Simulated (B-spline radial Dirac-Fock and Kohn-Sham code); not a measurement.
The computed values come from an atomic code on a B-spline grid: multi-electron Dirac-Fock with separately optimised hole states, Breit and Lamb-shift corrections added in first order. Free atoms and ions in their tabulated ground configurations, energies from the vacuum level.

**Question.** Order these levels by binding energy, lowest first.
A. Dy⁺ 3p1/2
B. No²⁺ 4p3/2
C. Xe³⁺ 3p3/2
D. Ga⁴⁺ 2s
E. Tm⁺ 3p3/2
F. Am⁷⁺ 4p3/2

**Answer.** C (979.4 eV), F (1282.2 eV), D (1378.6 eV), B (1493.4 eV), A (1854.3 eV), E (1891.1 eV).
